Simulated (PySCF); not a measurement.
From results back to the method.

Species: CH9GeNSi.
SMILES: `N[SiH2][CH2][GeH3]`

The closed-shell ground state was solved 7 times with PySCF (density fitting, gas phase), always in the pcSseg-1 basis (144 functions), with these functionals: B3LYP, B97-2, BHandHLYP, HF, KT3, PBE0 and wB97X-D. The structure is a single PBE0-D3(BJ)/def2-SVP conformer in the gas phase; no vibrational or solvent corrections. The calculation is non-relativistic and has no spin–orbit coupling, an omission that weighs most on germanium.

| row | total energy (Eh) | HOMO (eV) | LUMO (eV) | dipole (D) |
| --- | --- | --- | --- | --- |
| P | -2465.0714 | -7.06 | 0.75 | 1.29 |
| Q | -2464.4584 | -8.65 | 1.53 | 1.31 |
| R | -2476.3399 | -5.99 | -0.20 | 1.24 |
| S | -2461.6030 | -10.75 | 3.76 | 1.34 |
| T | -2464.5899 | -9.24 | 2.52 | 1.31 |
| U | -2464.0454 | -7.32 | 0.74 | 1.30 |
| V | -2464.6331 | -7.07 | 0.46 | 1.31 |

**Question.** Which functional belongs to which row?

**Answer.** P = B97-2, Q = BHandHLYP, R = KT3, S = HF, T = wB97X-D, U = PBE0, V = B3LYP. By rising HOMO–LUMO gap: KT3 (GGA) 5.79 eV; B3LYP (global hybrid, 20 % exact exchange) 7.53 eV; B97-2 (global hybrid, 21 % exact exchange) 7.81 eV; PBE0 (global hybrid, 25 % exact exchange) 8.06 eV; BHandHLYP (global hybrid, 50 % exact exchange) 10.18 eV; wB97X-D (range-separated hybrid) 11.76 eV; HF (all exact exchange) 14.51 eV. Total energies of different functionals aren't bounds to one another; each is stationary for its own functional.

The values belong to the conformer `[NH2:1][SiH2:2][CH2:3][GeH3:4]`: N1–Si2–C3–Ge4 41°, H–N1–Si2–C3 62°, H–N1–Si2–C3 -156°.

wB97X-D is run here without its empirical dispersion term; that term would change no orbital, density or response property at a fixed geometry.

Wall times with 13 atoms in the input: HF/pcSseg-1 NMR shielding, 7.5 s; BHandHLYP/pcSseg-1 NMR shielding, 11 s; PBE0/pcSseg-1 NMR shielding, 12 s; B97-2/pcSseg-1 NMR shielding, 12 s; B3LYP/pcSseg-1 NMR shielding, 12 s; wB97X-D/pcSseg-1 NMR shielding, 16 s; KT3/pcSseg-1 NMR shielding, 16 s. They ran on one thread of Arm Neoverse V2. This isn't a like-for-like benchmark. The hosts were shared with other jobs, which can slow a run.
